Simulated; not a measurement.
## Which is lower?

Two relaxed structures of C2H5BSi, closed shell (PBE0-D4/def2-TZVP; forces vanish, vibrations not checked).

A:

```xyz
9
angstrom
C 1.5822 -0.5685 -1.2004
B 0.4100 -0.1599 -0.3100
C -0.6288 0.2167 0.4776
Si -1.9081 0.6741 1.4485
H 1.9827 -1.5502 -0.9368
H 2.3926 0.1618 -1.1102
H 1.2843 -0.5888 -2.2526
H -2.7724 1.8568 1.2100
H -2.3425 -0.0420 2.6738
```

B:

```
9
angstrom
C 0.9680 -0.4507 -1.2328
B 0.4109 -0.4156 0.0392
C -0.2662 -0.3088 1.3499
Si -1.7187 0.5955 1.2689
H 0.8524 -1.3007 -1.8977
H 0.1365 -0.6947 2.2807
H 1.5763 0.3582 -1.6245
H -2.2335 1.0974 -0.0186
H -2.5449 0.9727 2.4433
```

Basis: def2-TZVPP; cores frozen in the correlated methods. B3LYP uses VWN-RPA correlation.

Q: Which structure is lower at CCSD(T), and by how much? (To be estimated.)

A: The calculation gives: A, by 17.1 kJ/mol (electronic energy, against the other). By their contacts, A is C₂H₅BSi ([CH3][B][C][SiH2]) and B is C₂H₅BSi ([CH2][B][CH][SiH2]).

All methods give the same order:

| method | E(B) − E(A) (kJ/mol) |
| --- | --- |
| PBE-D4 | 15.1 |
| r2SCAN-D4 | 18.6 |
| PBE0-D4 | 14.6 |
| B3LYP-D4 | 15.7 |
| wB97M-V | 12.5 |
| HF | 17.3 |
| MP2 | 23.0 |
| CCSD | 14.3 |
| CCSD(T) | 17.1 |

T1 diagnostic: at most 0.015.

Labels in which every atom is bracketed show which atoms are joined, not bond orders.

For scale, one of the runs: CCSD(T)/def2-TZVPP, 205 basis functions, launched by `dft run in.yaml --threads 2 --pin off --events-out ev --progress --plain --max-ram 4352MiB`. Time: 43 s of wall clock on 2 CPU threads of an Arm Neoverse V2; the host was shared. Peak host memory: 2.6 GiB.
